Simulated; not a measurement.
Bk I, 97 electrons, occupied as [Hg] 5f9.25 6p5.75 7s2 (fractional occupations, a model configuration). Method: Dirac Kohn-Sham, revPBE, spin-unpolarised, spherical densities, finite nucleus; open shells are shared between the two j in proportion to 2j + 1; Fermi nuclear charge, rms radius 5.82 fm (estimated from 0.836 A^(1/3) + 0.57 fm); computed with a radial shooting solver on a logarithmic mesh with Libxc functionals.

Normalised radial functions P(r) = r R(r) (large component), r in bohr:

r,6s1/2,6p3/2,5f7/2
0.00136,0.0946,0.0025,0.0000
0.001596,0.1027,0.0033,0.0000
0.001873,0.1109,0.0044,0.0000
0.002198,0.1189,0.0058,0.0000
0.002579,0.1264,0.0077,0.0000
0.003027,0.1328,0.0102,0.0000
0.003581,0.1380,0.0136,0.0000
0.004202,0.1407,0.0178,0.0000
0.004931,0.1403,0.0231,0.0000
0.005787,0.1360,0.0298,0.0000
0.006791,0.1266,0.0382,0.0000
0.007969,0.1113,0.0485,0.0001
0.009352,0.0890,0.0609,0.0001
0.01097,0.0591,0.0754,0.0002
0.01298,0.0195,0.0927,0.0004
0.01523,-0.0250,0.1106,0.0007
0.01788,-0.0740,0.1288,0.0012
0.02098,-0.1236,0.1454,0.0022
0.02462,-0.1678,0.1577,0.0038
0.02889,-0.1989,0.1623,0.0064
0.0339,-0.2083,0.1550,0.0108
0.03979,-0.1876,0.1317,0.0179
0.04707,-0.1277,0.0869,0.0298
0.05523,-0.0357,0.0247,0.0472
0.06481,0.0788,-0.0515,0.0728
0.07606,0.1928,-0.1305,0.1091
0.08926,0.2740,-0.1944,0.1580
0.1047,0.2878,-0.2219,0.2198
0.1229,0.2112,-0.1941,0.2923
0.1442,0.0480,-0.1040,0.3686
0.1706,-0.1706,0.0426,0.4396
0.2002,-0.3455,0.1915,0.4807
0.235,-0.4032,0.2937,0.4762
0.2758,-0.2918,0.2971,0.4086
0.3236,-0.0279,0.1791,0.2691
0.3798,0.2942,-0.0344,0.0628
0.4457,0.5339,-0.2701,-0.1895
0.523,0.5664,-0.4314,-0.4535
0.6186,0.3294,-0.4348,-0.6986
0.726,-0.0874,-0.2565,-0.8635
0.852,-0.5447,0.0521,-0.9418
0.9998,-0.8933,0.3984,-0.9354
1.173,-1.0448,0.6868,-0.8624
1.377,-0.9955,0.8528,-0.7478
1.616,-0.8066,0.8781,-0.6152
1.896,-0.5645,0.7856,-0.4832
2.243,-0.3324,0.6136,-0.3587
2.632,-0.1725,0.4321,-0.2604
3.089,-0.0765,0.2724,-0.1835
3.625,-0.0285,0.1532,-0.1261
4.254,-0.0088,0.0758,-0.0839
4.992,-0.0021,0.0323,-0.0534
5.858,-0.0004,0.0116,-0.0322
6.874,-0.0001,0.0034,-0.0184
8.132,0.0000,0.0007,-0.0096
9.543,0.0000,0.0001,-0.0047
11.2,0.0000,0.0000,-0.0021
13.14,0.0000,0.0000,-0.0008

6s1/2: eigenvalue -53.808 eV, 5 radial nodes at r = 0.0140, 0.0582, 0.150, 0.328, 0.704 bohr, <r> = 1.33 bohr, 90 % of the charge inside 1.90 bohr. 6p3/2: eigenvalue -20.914 eV, 4 radial nodes at r = 0.0583, 0.163, 0.371, 0.831 bohr, <r> = 1.77 bohr, 90 % of the charge inside 2.58 bohr. 5f7/2: eigenvalue -2.618 eV, 1 radial node at r = 0.396 bohr, <r> = 1.29 bohr, 90 % of the charge inside 2.13 bohr.

The calculation behind this needed 0.19 s of wall time on one thread of Arm Neoverse V2. The host was shared, so the time is rough.
